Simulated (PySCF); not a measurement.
CAuClO (SMILES [O+]#[C-]->[Au][Cl]), singlet, at a GFN2-xTB geometry (such geometries of metal compounds can be far from the true shape) (core potentials on Au); PBE0/def2-SVP, IEF-PCM(2-propanol) in PySCF.

Input for PySCF:
```python
from pyscf import gto, scf, dft, solvent

mol = gto.Mole()
mol.atom = '''
    Au    0.00634769   -0.01773416    0.00892260
    Cl   -0.21206634    1.59205793   -1.43246823
    O     0.25702486   -2.18252606    2.02321220
    C     0.17457695   -1.36729628    1.24356278
'''
mol.basis = 'def2-svp'
mol.ecp = {'Au': 'def2-svp'}
mol.verbose = 4
mol.build()

mf = dft.RKS(mol)
mf.xc = 'pbe0'
mf = mf.PCM()
mf.with_solvent.method = 'IEF-PCM'
mf.with_solvent.eps = 19.264
mf.with_solvent.vdw_scale = 1.1
mf.kernel()
```

It wrote (shortened):

```
PySCF version 2.14.0

[INPUT] verbose = 4
[INPUT] num. atoms = 4
[INPUT] num. electrons = 50
[INPUT] charge = 0
[INPUT] spin (= nelec alpha-beta = 2S) = 0
[INPUT] symmetry False subgroup None
[INPUT] Mole.unit = angstrom
[INPUT] Symbol           X                Y                Z      unit          X                Y                Z       unit  Magmom
[INPUT]  1 Au     0.006347690000  -0.017734160000   0.008922600000 AA    0.011995395624  -0.033512705449   0.016861270319 Bohr   0.0
[INPUT]  2 Cl    -0.212066340000   1.592057930000  -1.432468230000 AA   -0.400747302839   3.008553462142  -2.706972636840 Bohr   0.0
[INPUT]  3 O      0.257024860000  -2.182526060000   2.023212200000 AA    0.485706592605  -4.124376513126   3.823316949879 Bohr   0.0
[INPUT]  4 C      0.174576950000  -1.367296280000   1.243562780000 AA    0.329902623162  -2.583815500337   2.349993072903 Bohr   0.0

nuclear repulsion = 188.575733587089
number of shells = 32
number of NR pGTOs = 141
number of NR cGTOs = 78
basis = def2-svp
ecp = {'Au': 'def2-svp'}

******** <class 'pyscf.solvent._attach_solvent.PCMRKS'> ********
method = PCMRKS
initial guess = minao
damping factor = 0
level_shift factor = 0
DIIS = <class 'pyscf.scf.diis.CDIIS'>
diis_start_cycle = 1
diis_space = 8
diis_damp = 0
SCF conv_tol = 1e-09
SCF conv_tol_grad = None
SCF max_cycles = 50
direct_scf = True
direct_scf_tol = 1e-13
XC library pyscf.dft.libxc version 7.1.2
    S. Lehtola, C. Steigemann, M. J. T. Oliveira, and M. A. L. Marques,  SoftwareX 7, 1–5 (2018)
XC functionals = pbe0
    C. Adamo and V. Barone,  J. Chem. Phys. 110, 6158 (1999)
    M. Ernzerhof and G. E. Scuseria,  J. Chem. Phys. 110, 5029 (1999)
radial grids:
    Treutler-Ahlrichs [JCP 102, 346 (1995); DOI:10.1063/1.469408] (M4) radial grids

becke partition: Becke, JCP 88, 2547 (1988); DOI:10.1063/1.454033
pruning grids: <function nwchem_prune>
grids dens level: 3
symmetrized grids: False
atomic radii adjust function: <function treutler_atomic_radii_adjust>
small_rho_cutoff = 0
******** <class 'pyscf.solvent.pcm.PCM'> (In testing) ********

WARN: PCM is an experimental feature. It is still in testing.
Features and APIs may be changed in the future.

lebedev_order = 29 (302 grids per sphere)
eps = 19.264
frozen = False
Set gradient conv threshold to 3.16228e-05
Initial guess from minao.
tot grids = 71392
PCM E_diel = -0.277019206630905
Solvent Energy = -0.277019206630905
init E= -697.744121222276
  HOMO = -0.430327850971866  LUMO = -0.172676259181938  gap/eV = 7.01106
PCM E_diel = -0.0277945692237468
Solvent Energy = -0.0277945692237468
cycle= 1 E= -708.135202433053  delta_E= -10.4  |g|=  1.6  |ddm|= 10.2
  HOMO = 0.0385512419753077  LUMO = 0.0751795848260185  gap/eV = 0.99671
PCM E_diel = -0.518878199131706
Solvent Energy = -0.518878199131706
cycle= 2 E= -703.624648400166  delta_E= 4.51  |g|= 4.59  |ddm|= 5.72
  HOMO = -0.279958075063593  LUMO = -0.0098578975894231  gap/eV = 7.34980
PCM E_diel = -0.0201832217914278
Solvent Energy = -0.0201832217914278
cycle= 3 E= -708.764345740079  delta_E= -5.14  |g|= 0.512  |ddm|=  4.2
  HOMO = -0.29754089085927  LUMO = -0.0671404146254491  gap/eV = 6.26952
PCM E_diel = -0.0162457260978317
Solvent Energy = -0.0162457260978317
cycle= 4 E= -708.792228497952  delta_E= -0.0279  |g|= 0.391  |ddm|=  0.6
  HOMO = -0.303902758510207  LUMO = -0.0664793696422473  gap/eV = 6.46062
PCM E_diel = -0.0124472385240207
Solvent Energy = -0.0124472385240207
cycle= 5 E= -708.817425693331  delta_E= -0.0252  |g|= 0.105  |ddm|= 0.267
  HOMO = -0.301963615083318  LUMO = -0.0526527356139121  gap/eV = 6.78409
PCM E_diel = -0.0144636481617835
Solvent Energy = -0.0144636481617835
cycle= 6 E= -708.819779735098  delta_E= -0.00235  |g|= 0.0196  |ddm|= 0.0961
  HOMO = -0.300349561271635  LUMO = -0.0527877907366635  gap/eV = 6.73650
PCM E_diel = -0.0140459805755325
Solvent Energy = -0.0140459805755325
cycle= 7 E= -708.819852832635  delta_E= -7.31e-05  |g|= 0.00528  |ddm|= 0.0192
  HOMO = -0.3012171026265  LUMO = -0.052797673429295  gap/eV = 6.75984
PCM E_diel = -0.0141437941986784
Solvent Energy = -0.0141437941986784
cycle= 8 E= -708.819859617081  delta_E= -6.78e-06  |g|= 0.000529  |ddm|= 0.0061
  HOMO = -0.301140701455273  LUMO = -0.0528192756208186  gap/eV = 6.75717
PCM E_diel = -0.014134713951479
Solvent Energy = -0.014134713951479
cycle= 9 E= -708.819859686048  delta_E= -6.9e-08  |g|= 0.00021  |ddm|= 0.000919
  HOMO = -0.301155902535336  LUMO = -0.0528088375984398  gap/eV = 6.75787
PCM E_diel = -0.0141391500699723
Solvent Energy = -0.0141391500699723
cycle= 10 E= -708.819859695612  delta_E= -9.56e-09  |g|= 3.98e-05  |ddm|= 0.000296
  HOMO = -0.301153248371833  LUMO = -0.0528100034784718  gap/eV = 6.75776
PCM E_diel = -0.0141387671183749
Solvent Energy = -0.0141387671183749
cycle= 11 E= -708.819859695966  delta_E= -3.53e-10  |g|= 7.71e-06  |ddm|= 4.41e-05
  HOMO = -0.301152928767301  LUMO = -0.0528106069408923  gap/eV = 6.75774
PCM E_diel = -0.0141388556631049
Solvent Energy = -0.0141388556631049
Extra cycle  E= -708.819859695958  delta_E= 7.28e-12  |g|= 1e-05  |ddm|= 2.14e-05
converged SCF energy = -708.819859695958
```
